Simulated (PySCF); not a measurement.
All values below come from PBE-D3(BJ)/def2-TZVP // B3LYP-D3(BJ)/def2-SVP in PySCF. Gas-phase values, no solvent. One relaxed conformer stands for a flexible species; it need not be the lowest. 

Reference species: [Al(H)3(O(CH3)2)] (neutral, multiplicity 1).

```yaml
HOMO–LUMO gap: 5.39 eV
S1 oscillator strength: 0.003
LUMO: -0.72 eV
```

After one change: the HOMO–LUMO gap falls by 0.48 eV; the S1 oscillator strength is nearly the same; the LUMO falls by 0.93 eV.

Task: Name the change that produced these shifts. The new species is one of these.
A. [Al(H)3(CO)]
B. [Al(H)3(H2O)]
C. [Al(H)3(CH3OH)]
D. [Al(H)3(H2S)]

Result: D, [Al(H)3(H2S)]
